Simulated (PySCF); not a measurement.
Species: C5H2Cl2.
Bonds: C1–C2 (triple), C2–C3, C3–Cl4, C3–C5 (double), C5–C6 (double), C6–Cl7. Hydrogens: H8 on C1; H9 on C6.

Method: PBE0-D3(BJ)/def2-SVP geometry optimisation, gas phase in PySCF; density fitting, grid level 2; the optimiser is geomeTRIC in internal coordinates, started from a GFN2-xTB structure.

Step 0: E = -30232.6389 eV
```
atom  x, y, z in Å  |  force x, y, z in eV/Å
C1     -2.5238    0.7747   -0.2552   -0.119   0.154  -0.064
C2     -1.5219    0.1437   -0.0548    0.571  -0.432   0.200
C3     -0.3837   -0.6420    0.2131   -0.303  -0.501   0.055
Cl4    -0.7220   -2.2314    0.8769    0.073   0.058   0.003
C5      0.8450   -0.2746   -0.0364   -0.015  -0.143   0.118
C6      2.0782    0.0757   -0.2123    0.426   0.439   0.399
Cl7     3.0017    0.8916    1.0117    0.010  -0.034  -0.034
H8     -3.3854    1.3451   -0.4384   -0.909   0.580  -0.189
H9      2.6256   -0.0769   -1.1298    0.266  -0.122  -0.488
```

Q: Estimate the geometry and energy of step 1. (The exact step hangs on the optimiser's Hessian estimate; all steps are aligned on step 0, rigid shifts and turns removed.)

A: E = -30232.6817 eV, largest force 0.192 eV/Å
```
atom  x, y, z in Å  |  force x, y, z in eV/Å
C1     -2.5235    0.7923   -0.2692   -0.168   0.091  -0.015
C2     -1.5368    0.1252   -0.0474    0.068  -0.054  -0.021
C3     -0.3911   -0.6721    0.2152    0.036   0.022   0.054
Cl4    -0.7072   -2.2634    0.8668   -0.027  -0.040   0.002
C5      0.8499   -0.2826    0.0121   -0.013   0.022  -0.025
C6      2.0803    0.0985   -0.1944    0.042  -0.069  -0.114
Cl7     3.0429    0.9052    0.9924    0.029   0.040   0.046
H8     -3.4062    1.3804   -0.4584    0.095  -0.042   0.008
H9      2.6052   -0.0774   -1.1423   -0.061   0.028   0.066
```

The energy changes by -0.0428 eV. The first-order estimate −F·Δx gives -0.0906 eV and the mean of the old and new forces, exact on a quadratic surface, -0.0425 eV. The step makes an angle of 61° with the force vector and moves no atom by more than 0.049 Å.

What follows is the cost of the whole optimisation. Time: 19 s wall; peak memory 0.57 GiB. Hardware: one thread, AMD EPYC 9R45 (x86_64), no GPU (shared host).
